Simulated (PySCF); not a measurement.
## A series of derivatives of Cc1cnoc1[SiH3]

Parent skeleton `[CH3:1][c:2]1[cH:3][n:4][o:5][c:6]1[SiH3:7]`; one hydrogen on atom 1 is replaced by X. Hydrogens on one atom are averaged.

Non-relativistic Hamiltonian, fast rotation and ring inversion assumed for equivalent nuclei, no solvent, a single conformation. Geometry from GFN2-xTB; shielding tensors at PBE0/pcSseg-1 (GIAO); PySCF 2.14.0 with density-fitted response routines.

δ = σ(ref) − σ, references computed at the same level: $^{13}$C (σref 186.93), $^{29}$Si (σref 349.16), $^{1}$H (σref 31.72) vs TMS; $^{15}$N (σref 267.73) against NH3; $^{17}$O (σref 336.08) against H2O.

Parent (X = H): C1 10.6, C2 133.2, C3 154.6, N4 442.5, O5 428.9, C6 168.3, Si7 -92.2, H(C1) 2.36, H(C3) 8.24 ppm. Effects are Δδ = δ(X) − δ(H), positive for deshielding.

Known members:
```json
{"X": "N=CH2", "C1": "+50.4", "C2": "+2.0", "C3": "-4.6", "N4": "+0.5", "O5": "+1.1", "C6": "+5.1", "Si7": "+2.2", "H(C1)": "+2.59", "H(C3)": "-0.01"}
{"X": "OC2H5", "C1": "+59.2", "C2": "+2.2", "C3": "-5.6", "N4": "+0.6", "O5": "-0.6", "C6": "+4.0", "Si7": "+5.4", "H(C1)": "+2.44", "H(C3)": "-0.10"}
{"X": "OSiH3", "C1": "+53.7", "C2": "+3.3", "C3": "-5.8", "N4": "+1.5", "O5": "-1.4", "C6": "+2.8", "Si7": "+6.6", "H(C1)": "+2.78", "H(C3)": "-0.13"}
{"X": "CH2CN", "C1": "+13.8", "C2": "-0.1", "C3": "-1.8", "N4": "+0.0", "O5": "+6.1", "C6": "+6.7", "Si7": "+2.9", "H(C1)": "+0.56", "H(C3)": "-0.03"}
```

Four more derivatives gave (Δδ, ppm):
| compound | C1 | C2 | C3 | N4 | O5 | C6 | Si7 | H(C1) | H(C3) |
| --- | --- | --- | --- | --- | --- | --- | --- | --- | --- |
| 1 | +60.3 | +2.0 | -5.8 | +1.0 | -0.3 | +4.7 | +4.1 | +2.37 | -0.11 |
| 2 | +18.2 | +5.8 | +1.3 | -1.7 | +5.8 | +0.8 | +1.1 | +0.34 | -0.04 |
| 3 | +16.0 | +3.8 | -1.3 | -0.9 | +1.4 | +2.7 | +2.4 | +0.39 | -0.07 |
| 4 | +45.3 | +4.3 | -2.9 | +3.1 | +1.9 | +7.9 | +0.9 | +1.11 | -0.08 |

Question: Their substituents are C2H5, NMe2, OCH3, allyl. Which is which?

Answer: 1: X = OCH3 (COCc1cnoc1[SiH3]); 2: X = C2H5 (CCCc1cnoc1[SiH3]); 3: X = allyl (C=CCCc1cnoc1[SiH3]); 4: X = NMe2 (CN(C)Cc1cnoc1[SiH3]).

Unscaled 17O shifts of doubly bonded oxygen tend to come out too high, by tens of ppm or more. Experimental scales use liquid or dissolved standards, which lie at an offset from isolated NH3 (liquid NH3: subtract about 20 ppm) and H2O (liquid H2O: subtract about 36 ppm). Unscaled 15N shifts of sp2 nitrogen come out 20 to 40 ppm too high even then.

Timing: 9 timed runs behind this (PBE0/pcSseg-1 NMR shielding; inputs of 14 to 22 atoms) took 43 s to 1.8 min of wall time each (median 74 s), on one thread of Arm Neoverse N1 or Arm Neoverse V1. The hosts were shared, so the times are rough.
